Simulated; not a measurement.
Relaxation of Ag(CO)(SH) (CHAgOS) with RKS B3LYP-D4/def2-TZVP.

```sh
$ dft run in.yaml --threads 4 --pin off --events-out ev --progress --plain --max-ram 3916MiB
```

```yaml
crystal:
  periodic: [false, false, false]
  atoms:
    - {symbol: Ag, position_ang: [0.616560, 0.300350, -0.041180]}
    - {symbol: C, position_ang: [0.357490, 0.214570, 1.923810]}
    - {symbol: O, position_ang: [-0.369060, -0.143000, 2.722490]}
    - {symbol: S, position_ang: [0.306070, 0.078740, -2.314960]}
    - {symbol: H, position_ang: [-0.911060, -0.450660, -2.290150]}
basis:
  gaussian: {orbitals: def2-TZVP}
hamiltonian: {xc: {name: B3LYP}, dispersion: d4}
scf: {lower_state_search: "off"}
output: {orbitals: {seedname: orbitals}}
relax: {f_tol: 0.02, max_steps: 100}
```

Run time 12 s (4 threads of Arm Neoverse V2 on a shared host).

Positions (Å) and forces (eV/Å) at steps 1, 2, 3, 4, 5, 6, 7, 8, 9 of 9:

```xyz
5
step=1 energy=-17939.9209 eV
Ag    0.617    0.300   -0.041    0.157    0.082   -0.461
C     0.357    0.215    1.924   -1.219   -0.615    1.047
O    -0.369   -0.143    2.722    0.961    0.493   -0.391
S     0.306    0.079   -2.315    0.508    0.213   -0.320
H    -0.911   -0.451   -2.290   -0.407   -0.173    0.125
5
step=2 energy=-17939.9708 eV
Ag    0.564    0.274   -0.103    0.341    0.148   -0.219
C     0.309    0.186    1.894   -0.970   -0.465    0.662
O    -0.349   -0.128    2.762    0.759    0.371   -0.382
S     0.349    0.099   -2.409   -0.307   -0.121    0.260
H    -0.873   -0.432   -2.144    0.177    0.067   -0.320
5
step=3 energy=-17940.0289 eV
Ag    0.563    0.272   -0.088    0.095    0.038   -0.140
C     0.292    0.179    1.928   -0.543   -0.267    0.215
O    -0.311   -0.108    2.839    0.433    0.216   -0.130
S     0.351    0.102   -2.400   -0.434   -0.181    0.174
H    -0.896   -0.445   -2.280    0.449    0.195   -0.118
5
step=4 energy=-17940.0886 eV
Ag    0.449    0.214   -0.086   -0.006   -0.006   -0.015
C     0.224    0.144    1.936   -0.784   -0.365    1.535
O    -0.187   -0.043    2.982    0.756    0.351   -1.539
S     0.376    0.118   -2.403   -0.191   -0.080    0.031
H    -0.862   -0.432   -2.429    0.226    0.100   -0.012
5
step=5 energy=-17940.1349 eV
Ag    0.296    0.137   -0.063   -0.050   -0.028   -0.100
C     0.144    0.102    1.955   -0.013   -0.006   -0.005
O    -0.028    0.037    3.064    0.015    0.010    0.096
S     0.401    0.134   -2.376    0.055    0.026   -0.042
H    -0.812   -0.411   -2.579   -0.007   -0.002    0.051
5
step=6 energy=-17940.1354 eV
Ag    0.256    0.116   -0.078    0.043    0.021   -0.002
C     0.125    0.093    1.949   -0.126   -0.051    0.759
O    -0.001    0.052    3.072    0.109    0.041   -0.741
S     0.420    0.145   -2.387   -0.084   -0.037    0.023
H    -0.799   -0.405   -2.557    0.058    0.025   -0.039
5
step=7 energy=-17940.1377 eV
Ag    0.188    0.084   -0.061    0.007    0.000    0.008
C     0.100    0.079    1.976   -0.003    0.003   -0.016
O     0.065    0.085    3.100   -0.007   -0.006   -0.017
S     0.423    0.148   -2.365   -0.015   -0.006   -0.018
H    -0.776   -0.396   -2.650    0.018    0.009    0.043
5
step=8 energy=-17940.1393 eV
Ag    0.221    0.098   -0.069    0.012    0.006   -0.001
C     0.108    0.084    1.963   -0.002   -0.002   -0.054
O     0.036    0.071    3.085   -0.003    0.000    0.051
S     0.421    0.147   -2.376   -0.014   -0.006    0.005
H    -0.787   -0.400   -2.604    0.007    0.003   -0.002
5
step=9 energy=-17940.1393 eV
Ag    0.229    0.102   -0.069    0.002    0.001    0.001
C     0.110    0.084    1.963    0.000    0.000    0.000
O     0.031    0.069    3.084    0.000    0.000   -0.004
S     0.419    0.146   -2.377    0.000    0.000    0.003
H    -0.789   -0.401   -2.601   -0.001    0.000    0.000
```

In the def2 sets Ag takes a core potential; there is no spin–orbit coupling.
